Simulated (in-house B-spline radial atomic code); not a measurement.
## Db7+: [Rn] 5f12

Method: Dirac-Kohn-Sham B3LYP, spherical fractional occupations, Fermi nucleus of rms radius 5.95995 fm. Calculated with an all-electron radial atomic-structure program (B-spline basis).

Screening seen three ways: the hydrogenic charge with the same mean radius, Z_r = [3n² - l(l+1)]/(2<r>), the one with the same energy, Z_e = n√(-2ε), and Slater's rules. Values are occupation-weighted means over j. An effective charge above Z reflects the relativistic contraction of the inner shells.

```json
{"shell": "1s", "electrons": "2", "ε (eV)": "-161370", "<r> (bohr)": "0.01106", "Z_r": "135.59", "Z_e": "108.90", "Slater": "104.70"}
{"shell": "2s", "electrons": "2", "ε (eV)": "-31919", "<r> (bohr)": "0.04547", "Z_r": "131.95", "Z_e": "96.87", "Slater": "100.85"}
{"shell": "2p", "electrons": "6", "ε (eV)": "-25934", "<r> (bohr)": "0.04404", "Z_r": "113.52", "Z_e": "87.32", "Slater": "100.85"}
{"shell": "3s", "electrons": "2", "ε (eV)": "-8480.4", "<r> (bohr)": "0.1195", "Z_r": "113.00", "Z_e": "74.90", "Slater": "93.75"}
{"shell": "3p", "electrons": "6", "ε (eV)": "-6832.4", "<r> (bohr)": "0.1256", "Z_r": "99.53", "Z_e": "67.23", "Slater": "93.75"}
{"shell": "3d", "electrons": "10", "ε (eV)": "-5338.1", "<r> (bohr)": "0.1173", "Z_r": "89.51", "Z_e": "59.42", "Slater": "83.85"}
{"shell": "4s", "electrons": "2", "ε (eV)": "-2408", "<r> (bohr)": "0.257", "Z_r": "93.40", "Z_e": "53.21", "Slater": "77.25"}
{"shell": "4p", "electrons": "6", "ε (eV)": "-1861.9", "<r> (bohr)": "0.28", "Z_r": "82.13", "Z_e": "46.79", "Slater": "77.25"}
{"shell": "4d", "electrons": "10", "ε (eV)": "-1311.8", "<r> (bohr)": "0.2927", "Z_r": "71.75", "Z_e": "39.28", "Slater": "65.85"}
{"shell": "4f", "electrons": "14", "ε (eV)": "-827.6", "<r> (bohr)": "0.2809", "Z_r": "64.07", "Z_e": "31.20", "Slater": "54.45"}
{"shell": "5s", "electrons": "2", "ε (eV)": "-656.4", "<r> (bohr)": "0.5162", "Z_r": "72.65", "Z_e": "34.73", "Slater": "47.35"}
{"shell": "5p", "electrons": "6", "ε (eV)": "-474.66", "<r> (bohr)": "0.5828", "Z_r": "62.63", "Z_e": "29.53", "Slater": "47.35"}
{"shell": "5d", "electrons": "10", "ε (eV)": "-283.7", "<r> (bohr)": "0.6719", "Z_r": "51.35", "Z_e": "22.83", "Slater": "33.85"}
{"shell": "6s", "electrons": "2", "ε (eV)": "-178.35", "<r> (bohr)": "1.08", "Z_r": "50.00", "Z_e": "21.72", "Slater": "17.05"}
{"shell": "6p", "electrons": "6", "ε (eV)": "-128.91", "<r> (bohr)": "1.291", "Z_r": "41.06", "Z_e": "18.47", "Slater": "17.05"}
{"shell": "5f", "electrons": "12", "ε (eV)": "-120", "<r> (bohr)": "0.851", "Z_r": "37.01", "Z_e": "14.85", "Slater": "23.15"}
```

The least bound orbital is 5f7/2 at -118.4 eV, while the most diffuse is 6p3/2 (<r> = 1.356 bohr against 0.8592 bohr): energy order and size order differ.

Spin-orbit splittings of the orbital energies (j = l + 1/2 above j = l - 1/2 when positive): 2p 7573 eV, 3p 1807 eV, 3d 332.1 eV, 4p 502.3 eV, 4d 86.37 eV, 4f 24.62 eV, 5p 136.3 eV, 5d 20.15 eV, 6p 27.42 eV, 5f 3.67 eV.

For the 1s electron the small component carries 17.5 % of the norm, the zero-frequency Breit interaction raises the level by 823.3 eV, self-energy by 616.8 eV, and vacuum polarisation lowers it by 191.2 eV.

The density falls to 0.001 bohr⁻³ at 2.746 bohr; Σ<r²> = 35.229 bohr² gives, by the non-relativistic formula and without the paramagnetism of open shells, a Langevin diamagnetic susceptibility of -27.9×10⁻⁶ cm³/mol.

Caution: exact exchange at fractional occupations of open shells leaves self-interaction of up to several eV.

The run behind this took 3.1 s of wall time on one thread (processor not recorded).
